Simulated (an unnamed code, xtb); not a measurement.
**CH3AlClGe+: which of two structures lies lower**

Structure X: a singlet given by its coordinates. Structure Y: a singlet given by its coordinates. Both are isolated ions in the gas phase, relaxed with B3LYP-D3(BJ)/def2-SVP.

X (Å):

```yaml
atoms:
  - { symbol: C, position_ang: [0.6185, -2.3323, -1.3511] }
  - { symbol: Al, position_ang: [0.6410, -0.7622, -0.2306] }
  - { symbol: Cl, position_ang: [-0.7627, 1.0171, -0.8323] }
  - { symbol: Ge, position_ang: [0.5583, 1.3888, 1.1555] }
  - { symbol: H, position_ang: [-0.4022, -2.7503, -1.3801] }
  - { symbol: H, position_ang: [1.3110, -3.1047, -0.9828] }
  - { symbol: H, position_ang: [0.9048, -2.0553, -2.3801] }
```

Close contacts (Å): C1–Al2 1.93, Al2–Cl3 2.34, Al2–Ge4 2.56, Cl3–Ge4 2.42, C1–H5 1.10, C1–H6 1.10, C1–H7 1.10.

Y (Å):

```xyz
7

C    -0.3651    1.2732    0.1680
Al    3.5786    0.8021   -3.7442
Cl    2.1635    1.0576   -1.7769
Ge   -0.2945    0.9786   -1.7711
H     0.1159    2.2319    0.4338
H    -1.4160    1.2897    0.5016
H     0.1741    0.4712    0.7037
```

Close contacts (Å): C1–Ge4 1.96, Al2–Cl3 2.44, Cl3–Ge4 2.46, C1–H5 1.10, C1–H6 1.10, C1–H7 1.10.

Task: Estimate which is lower in electronic energy at CCSD(T)/def2-SVP + ΔMP2/def2-TZVPP, and by roughly how much.

Result: The CCSD(T)/def2-SVP + ΔMP2/def2-TZVPP calculation puts structure Y lower, by 19.4 kJ/mol.

The same difference at several levels:

```csv
level,geometry,E(Y) − E(X) (kJ/mol),departure from the last row (kJ/mol),"job, with rough time for the two"
B3LYP-D3(BJ)/def2-SVP,B3LYP-D3(BJ)/def2-SVP,−28.7,−9.3,"optimisation, 3 min"
HF/def2-SVP,B3LYP-D3(BJ)/def2-SVP,−47.2,−27.9,part of the CCSD(T) run
MP2/def2-SVP,B3LYP-D3(BJ)/def2-SVP,−26.1,−6.7,part of the CCSD(T) run
CCSD(T)/def2-SVP,B3LYP-D3(BJ)/def2-SVP,−30.9,−11.5,single point
CCSD(T)/def2-SVP + ΔMP2/def2-TZVPP,B3LYP-D3(BJ)/def2-SVP,−19.4,,"single point, 48 s"
```

None of the levels shown reverses the order. The largest departure from CCSD(T)/def2-SVP + ΔMP2/def2-TZVPP is that of HF/def2-SVP, 27.9 kJ/mol. Levels run at GFN2-xTB geometries aren't shown. The last row adds to CCSD(T) the change of the MP2 difference between the two basis sets, here +11.5 kJ/mol.

With harmonic frequencies from B3LYP-D3(BJ)/def2-SVP (ideal gas, rigid rotor, one conformer each, 298.15 K, 1 atm): on the last row, ΔE + ΔZPE = −22.4 kJ/mol. A mode under 50 cm⁻¹ makes harmonic enthalpies and free energies unreliable, so none is given.

The correlated steps freeze 20 core orbitals; the filled d shell of Ge is correlated, in a basis made for valence electrons. Codes used: unnamed code; the last row on 1 thread of Intel(R) Xeon(R) Platinum 8259CL CPU @ 2.50GHz (Skylake/Cascade Lake) on a shared host.
